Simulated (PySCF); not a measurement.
# Telling isomers of C$_{5}$H$_{10}$B$_{2}$Cl$_{2}$ apart by NMR

PySCF calculation with PBE0/pcSseg-1 with gauge-including orbitals and PBE0-D3(BJ)/def2-SVP geometry; no solvent, non-relativistic, single conformer, one averaged value for each set of equivalent atoms.

Scale: 1H, 13C against TMS (reference shieldings calculated alike). Where no couplings were computed, multiplicities follow the n + 1 count of equivalent neighbours, and m marks all less simple cases (inequivalent or close neighbours, rings, F or P nearby). Couplings to H on boron are left out. Carbons bonded to boron are broad in practice. Shifts are as computed. Against solution values, carbons near 30 ppm lie about +2 ppm off and those near 130 ppm about +5 ppm. Of 1211 compounds with measured shifts, 218 miss one by over three times the rms of a fit or turn the order of signals round; such compounds aren't used in these exercises.

(1) Tabulate the signals of `ClB(Cl)[C@@H]1CBCCC1`, `ClB(Cl)[C@@H]1BCCCC1` and their relative energies.

(2) What is the quickest way to tell ClB(Cl)[C@@H]1CBCCC1 from ClB(Cl)[C@@H]1BCCCC1?

Answers

(1) 
```tsv
SMILES	carbon types	δC	δH	E rel. (kcal/mol)
ClB(Cl)[C@@H]1CBCCC1	1×CH 4×CH2	38.0, 33.5, 31.2, 29.5, 25.0	7.66 (br, 1H), 2.11 (m, 1H), 2.03 (m, 1H), 2.01 (m, 1H), 2.00 (m, 1H), 1.72 (m, 1H), 1.68 (m, 1H), 1.24 (m, 1H), 0.78 (m, 1H), 0.62 (m, 1H)	4.4
ClB(Cl)[C@@H]1BCCCC1	1×CH 4×CH2	58.3, 32.2, 27.8, 27.8, 24.6	7.55 (br, 1H), 3.11 (m, 1H), 2.25 (m, 1H), 2.20 (m, 1H), 1.84 (m, 1H), 1.78 (m, 1H), 1.69 (m, 1H), 1.45 (m, 1H), 1.33 (m, 1H), 0.70 (m, 1H)	0.0
```

Energies are electronic energies at PBE0/pcSseg-1 on these geometries, without zero-point or thermal terms, each for the one conformer computed, which needn't be the lowest.

(2) Both give the same number of carbon signals, with the same numbers of each carbon type, so the positions decide. The first has an sp3 CH bonded to B at 38.0 ppm, the second an sp3 CH bonded to 2 B at 58.3 ppm.

Of two timed runs behind this (PBE0/pcSseg-1 NMR shielding; inputs of 19 atoms), the shorter needed 31 s of wall time and the longer 81 s, on one thread of Arm Neoverse N1 or Intel Xeon 6975P-C. The hosts were shared with other jobs, which can slow a run.
